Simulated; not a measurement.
A basis-limit estimate, worked out

The pair of Cl⁻ (SMILES [Cl-], atom 1) and C₂H₆O (SMILES CCO, atoms 2–10), both closed shells, in one local arrangement (a lower one may exist), relaxed at PBE0-D4/def2-TZVPD:

```xyz
10
angstrom
Cl 1.6894 2.4743 0.3343
C 0.3609 -1.0196 -0.1246
C -0.7613 0.0004 -0.2192
O -0.8263 0.8360 0.8998
H 0.3787 -1.6696 -1.0078
H 0.2363 -1.6434 0.7660
H 1.3163 -0.4943 -0.0519
H -1.7300 -0.5119 -0.3002
H -0.6263 0.5915 -1.1380
H -0.0377 1.4367 0.8417
```

Both fragments are computed in the basis of the whole pair.

Basis: def2-TZVPPD and def2-QZVPPD; cores frozen in the correlated methods.

Energies in eV:

| quantity | pair | first fragment | second fragment |
| --- | --- | --- | --- |
| Hartree–Fock, triple zeta (X = 3) | -16700.50390 | -12505.39587 | -4194.54193 |
| Hartree–Fock, quadruple zeta (X = 4) | -16701.01423 | -12505.71741 | -4194.72859 |
| MP2 correlation, X = 3 | -22.25542 | -5.59442 | -16.45140 |
| MP2 correlation, X = 4 | -23.89330 | -6.12875 | -17.53212 |
| CCSD(T) correlation, X = 3 | -24.31533 | -6.26976 | -17.85607 |

Problem. Work out the interaction energy at the basis limit: extrapolate Hartree–Fock as E(X) = E∞ + A exp(−7.88 √X) and the MP2 correlation as E(X) = E∞ + B X^−2.97 (the exponents that Neese and Valeev fitted for def2-TZVPP and QZVPP, reused here for the diffuse sets), then add CCSD(T) − MP2 in triple zeta.

Solution. Each step is linear, so take the differences first (pair − first fragment − second fragment): Hartree–Fock -0.56610 (X = 3) and -0.56823 (X = 4); MP2 correlation -0.20960 and -0.23243; CCSD(T) correlation -0.18950.
Two points give E∞ = E(4) + w [E(4) − E(3)], with w = 1/(exp(7.88 (2 − √3)) − 1) = 0.1377 for Hartree–Fock and w = 1/((4/3)^2.97 − 1) = 0.7407 for the correlation.
Hartree–Fock: -0.56823 + 0.1377 × (-0.00213) = -0.5685 eV.
MP2 correlation: -0.23243 + 0.7407 × (-0.02283) = -0.2493 eV.
CCSD(T) − MP2: -0.18950 − (-0.20960) = 0.0201 eV.
Sum: -0.5685 + (-0.2493) + 0.0201 = -0.7977 eV, or -18.40 kcal/mol. Plain CCSD(T) in triple zeta gives -0.7556 eV, so the larger basis shifts the result by -0.0421 eV.

T1 diagnostic: at most 0.010.

For scale, one of the runs: CCSD(T)/def2-TZVPPD, 267 basis functions, launched by `dft run in.yaml --threads 4 --pin off --events-out ev --progress --plain --max-ram 9574MiB`. Hardware: 4 CPU threads of an AMD EPYC 9R45, shared host. Wall time 40 s; peak host memory 6.8 GiB.
